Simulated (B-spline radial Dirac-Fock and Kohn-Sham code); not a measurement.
# EELS cross sections of the Lv M1 (3s) edge

System: the Lv atom, configuration [Rn] 5f14 6d10 7s2 7p4 (predicted ground configuration). Method: the first Born approximation with generalised oscillator strengths from a Dirac-Hartree-Slater potential (longitudinal and transverse terms; continuum final states only, so no white lines or fine structure). Computed with a radial B-spline solver. The edge is taken at 11917.2 eV (orbital energy of the model).

Partial cross sections σ(β, Δ) in barn, integrated over a window Δ above the edge and up to the collection semi-angle β, for parallel illumination:

| E₀ (kV) | β (mrad) | Δ = 25 eV | Δ = 50 eV | Δ = 100 eV | Δ = 200 eV | Δ = 300 eV |
| --- | --- | --- | --- | --- | --- | --- |
| 60 | 5 | 0.000219 | 0.000444 | 0.000890 | 0.00176 | 0.00259 |
| 60 | 20 | 0.00347 | 0.00703 | 0.0141 | 0.0278 | 0.0411 |
| 60 | 100 | 0.0711 | 0.145 | 0.291 | 0.575 | 0.850 |
| 80 | 5 | 0.000297 | 0.000602 | 0.00120 | 0.00238 | 0.00351 |
| 80 | 10 | 0.00119 | 0.00240 | 0.00480 | 0.00947 | 0.0140 |
| 80 | 50 | 0.0267 | 0.0541 | 0.108 | 0.214 | 0.316 |
| 100 | 100 | 0.0948 | 0.193 | 0.388 | 0.768 | 1.14 |
| 120 | 10 | 0.00183 | 0.00369 | 0.00738 | 0.0146 | 0.0215 |
| 120 | 100 | 0.102 | 0.208 | 0.419 | 0.830 | 1.23 |
| 200 | 10 | ? | ? | ? | ? | ? |
| 200 | 20 | 0.0123 | 0.0249 | 0.0497 | 0.0980 | 0.145 |
| 300 | 10 | 0.00547 | 0.0110 | 0.0220 | 0.0434 | 0.0640 |
| 300 | 20 | 0.0197 | 0.0399 | 0.0797 | 0.157 | 0.232 |
| 300 | 50 | 0.0684 | 0.139 | 0.278 | 0.551 | 0.816 |

Task: Give the row for 200 kV and 10 mrad.

Result: 0.00324 b for 25 eV, 0.00655 b for 50 eV, 0.0131 b for 100 eV, 0.0258 b for 200 eV, 0.0380 b for 300 eV.
